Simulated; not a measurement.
Values are calculated unless marked as measured or tabulated.
All-electron atom: Ti I in [Ar] 3d2 4p2 (not the ground configuration). Code: a radial shooting solver on a logarithmic mesh with Libxc functionals. Model: non-relativistic Kohn-Sham, SCAN, spin-polarised, spherical densities, point nucleus; open shells are filled with parallel spins first; meta-GGA in the generalised Kohn-Sham scheme.

X-ray form factor f0, the Fourier transform of the density (f0(0) = 22):

sin(theta)/lambda (1/angstrom),f0 (electrons)
0.05,21.024
0.1,19.173
0.15,17.509
0.2,16.031
0.25,14.600
0.3,13.224
0.4,10.846
0.5,9.126
0.6,7.982
0.8,6.651
1,5.725
1.25,4.626
1.5,3.630
2,2.269

Cost: the run behind this needed 0.15 s (wall time) on one thread (processor not recorded).
